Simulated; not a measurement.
The gradient vanishes at this geometry of H9NSi3 (point group C1).

```xyz
13

N     -0.2227     2.0201     0.2905
Si    -1.8890    -0.7760    -0.4806
Si     1.9404    -0.7227    -0.0031
Si    -0.1029     0.3025     0.6090
H      0.3835     2.6408     0.8236
H     -0.2431     2.3188    -0.6823
H     -1.7628    -2.2597    -0.3196
H     -1.8559    -0.4654    -1.9472
H     -3.2163    -0.3428     0.0596
H      2.1531    -0.6320    -1.4849
H      3.0998    -0.0411     0.6618
H      1.9700    -2.1719     0.3807
H     -0.2543     0.1295     2.0924
```
Charge 0, spin multiplicity 1.

Minimum or saddle, according to PBE/def2-TZVP, restricted?

Minimum. Modes (cm⁻¹): 80, 88, 100, 144, 151, 184, 354, 393, 406, 444, 496, 499 (the lowest ones). Another start of this set ends 17.3 kcal/mol lower at this level ([SiH3]N([SiH3])[SiH3]; C3h).
